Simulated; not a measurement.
Program: an electronic-structure code. Geometries: PBE0-D4/def2-TZVP. ΔE: electronic, gas phase. CCSD(T)/CBS is the MP2 limit (def2-TZVPP, def2-QZVPP) plus CCSD(T) − MP2 in def2-TZVPP, frozen cores. This one scheme is used for every species. DFT in def2-TZVPP. For Ge outer-core shells are correlated without core-valence functions, which leaves a few kJ/mol of doubt a bond. Scalar relativity is left out up to krypton. Each species was taken in one conformer, which may not be the lowest.

Reaction (ligand exchange at a Ge–Cl bond): `[CH3][GeH2][Cl]` + `O=CO` → `[CH3][GeH2][O]C=O` + HCl

```json
{"species": "`[CH3][GeH2][Cl]`", "LDA (SPW92) energy (Eh)": "-2573.33584"}
{"species": "`O=CO`", "LDA (SPW92) energy (Eh)": "-188.42035"}
{"species": "`[CH3][GeH2][O]C=O`", "LDA (SPW92) energy (Eh)": "-2302.42879"}
{"species": "HCl", "LDA (SPW92) energy (Eh)": "-459.31375"}
```

(1) Work out ΔE.

Largest T1 diagnostic among the species: 0.016.

Results:

(1) ΔE = (-2302.42879) + (-459.31375) − (-2573.33584) − (-188.42035) = 0.01365 Eh = +8.6 kcal/mol. CCSD(T)/CBS gives +8.1 kcal/mol.

In def2-TZVPP, CCSD(T) changes the Hartree–Fock value by −3.5 kcal/mol (the triples alone add −0.5 kcal/mol) and MP2 changes it by −3.0 kcal/mol. The D4 term adds −1.2 kcal/mol with B3LYP and −0.7 kcal/mol with PBE0; it sums over pairs of atoms, weighted by their polarisabilities, and B3LYP, whose exchange is more repulsive, gets the larger term.

B3LYP here is the variant with VWN-RPA as its local correlation; programs differ in this.

Wall times of runs on species here (2 to 11 atoms): PBE0-D4/def2-TZVPP single point (4 runs), 0.2 to 3.9 s each on 2 to 4 threads; MP2/def2-QZVPP single point (2 runs), 21 to 33 s each on 2 to 4 threads; CCSD(T)/def2-TZVPP single point (4 runs), 0.25 s to 5.6 min each on 2 to 4 threads; CCSD(T)/def2-QZVPP single point (2 runs), 0.95 s to 8 min each on 2 threads. They ran on AMD EPYC or Arm Neoverse V1 (where recorded). Some hosts were shared, so the times are rough. The program was a development build.
